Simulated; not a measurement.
All-electron atom: Ba V in [Kr] 4d9.5 5s2 5p4.5 (fractional occupations, a model configuration). Calculated with a radial shooting solver on a logarithmic mesh with Libxc functionals: non-relativistic Kohn-Sham, TPSS, spin-polarised, spherical densities, point nucleus; open shells are filled with parallel spins first (spin-orbit coupling, left out, can overturn this in heavy ions); meta-GGA in the generalised Kohn-Sham scheme; relativity is left out, which matters for an element this heavy.

Unscreened Slater integrals over Kohn-Sham orbitals (hartree). They are taken over the spin-up orbitals.

integral      value
F0(5p,5p)   0.50728
F2(5p,5p)   0.27781
F0(5p,5s)   0.52883
G1(5p,5s)   0.36585
F0(5p,4d)   0.62729
F2(5p,4d)   0.18543
G1(5p,4d)  0.053026
G3(5p,4d)  0.052085
F0(5s,5s)   0.55440
F0(5s,4d)   0.67613
G2(5s,4d)  0.069635
F0(4d,4d)    1.1438
F2(4d,4d)   0.58421
F4(4d,4d)   0.39090

Derived for the open shells (J is the average intra-shell exchange parameter used in DFT+U). 4d: Racah B = F2/49 - 5 F4/441 = 0.007491 hartree, C = 35 F4/441 = 0.03102 hartree, C/B = 4.14, F4/F2 = 0.669, J = (F2 + F4)/14 = 0.06965 hartree. 5p: J = F2/5 = 0.05556 hartree.

The run behind this took 0.25 s of wall time on one thread of Arm Neoverse N1. The host was shared with other jobs, which can slow a run.
